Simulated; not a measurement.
Reactions of `N[SiH2][SiH](F)Br`.

Computed with an electronic-structure code on PBE0-D4/def2-TZVP structures; ΔE is electronic, products minus reactants. CCSD(T)/CBS is the MP2 limit (def2-TZVPP, def2-QZVPP) plus CCSD(T) − MP2 in def2-TZVPP, frozen cores. This one scheme is used for every species, atoms too. Functionals use def2-TZVPP. B3LYP here is the variant with VWN-RPA as its local correlation; programs differ in this. No spin–orbit coupling; open shells (•) take unrestricted orbitals. Spin–orbit coupling would lower the free atoms: a little for F, Si; clearly for Br. Bonds to Br are less sure, by a few kJ/mol each and by 10 to 20 or more in all where they break to atoms, as the def2 sets lack core-valence functions. Scalar relativity is left out up to krypton. One conformer a species, not always the lowest.

| reaction | B3LYP-D4 (eV) | MP2/CBS(def2) (eV) |
| --- | --- | --- |
| `N[SiH2][SiH](F)Br` → `N[SiH2]F` + `[SiH]Br` | 1.64 | 1.83 |
| `N[SiH2][SiH](F)Br` + `CC(N)F` → `N[SiH](F)Br` + `CC(F)[SiH2]N` | -0.83 | -0.97 |
| `N[SiH2][SiH](F)Br` + H–F → `F[SiH](F)Br` + `N[SiH3]` | -1.57 | -1.62 |
| `N[SiH2][SiH](F)Br` + NH₃ → `N[SiH](F)Br` + `N[SiH3]` | -0.76 | -0.87 |
| `N[SiH2][SiH](F)Br` + H₂S → `N[SiH2][SiH](F)S` + HBr | 0.33 | 0.36 |
| `N[SiH2][SiH](F)Br` + H₂O → `N[SiH2][SiH](O)F` + HBr | -0.04 | 0.07 |
| `N[SiH2][SiH](F)Br` + H₂ → `N[SiH2][SiH2]F` + HBr | 0.90 | 1.04 |
| `N[SiH2][SiH](F)Br` + `C=C(F)NC` → `C=C(F)[SiH2]N` + `CN[SiH](F)Br` | -1.00 | -1.18 |
| `N[SiH2][SiH](F)Br` → `F[Si]Br` + `N[SiH3]` | 1.33 | 1.54 |
| `N[SiH2][SiH](F)Br` → Br• + F• + 5 H• + N• + 2 Si• | 34.06 | 34.84 |

**Question.** Give the CCSD(T)/CBS values in the same order. (An estimate is asked.)

**Answer.** The program gave: 1.70, -0.89, -1.58, -0.80, 0.35, 0.02, 0.93, -1.13, 1.44, 34.34 eV.

Largest T1 diagnostic: 0.012, for `N[SiH2][SiH](O)F`.

Wall-clock times of runs on species here (2 to 13 atoms): PBE0-D4/def2-TZVPP single point (21 runs), 0.05 to 4.6 s each on 2 to 4 threads; CCSD(T)/def2-QZVPP single point (10 runs), 0.15 to 49 s each on 2 to 4 threads, plus one NVIDIA H100 GPU for one of the runs; PBE0-D4/def2-TZVP relaxation (21 runs), 0.15 s to 2.3 min each on 2 to 4 threads; MP2/def2-QZVPP single point (11 runs), 8.5 to 32 s each on 2 to 4 threads. They ran on various AMD EPYC and Arm Neoverse processors (where recorded). Some hosts and some GPUs were shared, so the times are rough. The program was a development build.
